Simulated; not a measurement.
Reactions of C₂H₆F₂Si (`CC(F)(F)[SiH3]`).

Program: an electronic-structure code. Geometries: PBE0-D4/def2-TZVP. ΔE: electronic, gas phase. CBS: MP2 limit from def2 TZ/QZ plus the TZ coupled-cluster correction, frozen cores. This one scheme is used for every species, atoms too. For atomizations the MP2-based limit and the directly extrapolated one differ by several kJ/mol either way, and by 10 to 25 for some Ge, Se and Sn compounds, so smaller differences from it don't rank the levels. DFT in def2-TZVPP. B3LYP here is the variant with VWN-RPA as its local correlation; programs differ in this. No spin–orbit coupling; open shells (•) take unrestricted orbitals. Spin–orbit coupling would lower the free atoms: a little for C, F, Si. One conformer a species, not always the lowest.

```csv
reaction,CCSD(T)/CBS(def2) (kJ/mol)
`CC(F)(F)[SiH3]` → `FC(F)C[SiH3]`,?
`CC(F)(F)[SiH3]` + `NB(O)Cl` → `NB(Cl)O[SiH3]` + `CC(F)F`,?
`CC(F)(F)[SiH3]` + SiH₄ → `FC(F)([SiH3])[SiH3]` + CH₄,10
`CC(F)(F)[SiH3]` → `CC(F)[SiH2]F`,-180
`CC(F)(F)[SiH3]` → 2 C• + 2 F• + 6 H• + Si•,?
`CC(F)(F)[SiH3]` → `FC(F)[SiH3]` + `[CH2]` (triplet),465
`CC(F)(F)[SiH3]` + H₂ → `CC(F)[SiH3]` + H–F,-70
`CC(F)(F)[SiH3]` → `FC[SiH2]CF`,40
`CC(F)(F)[SiH3]` + CH₃OH → `COC(C)(F)F` + SiH₄,-19
`CC(F)(F)[SiH3]` → `C[Si](C)(F)F`,-506
```

(1) Fill in the missing values. (An estimate is asked.)

Largest T1 diagnostic: 0.013, for `FC(F)([SiH3])[SiH3]`.

Answers

(1) Computed: `CC(F)(F)[SiH3]` → `FC(F)C[SiH3]`: -24.1 kJ/mol; `CC(F)(F)[SiH3]` + `NB(O)Cl` → `NB(Cl)O[SiH3]` + `CC(F)F`: -115.9 kJ/mol; `CC(F)(F)[SiH3]` → 2 C• + 2 F• + 6 H• + Si•: +3938.5 kJ/mol.

Wall times of runs on species here (2 to 12 atoms): PBE0-D4/def2-TZVPP single point (18 runs), 0.05 to 4.3 s each; PBE0-D4/def2-TZVP relaxation (18 runs), 0.15 to 61 s each; PBE0-D4/def2-TZVP vibrational analysis (15 runs), 0.15 s to 3.2 min each; CCSD(T)/def2-TZVPP single point (18 runs), 0.1 s to 7.9 min each. They ran on 2 to 4 threads of various AMD EPYC and Arm Neoverse processors (where recorded). Some hosts were shared, and the program was a development build.
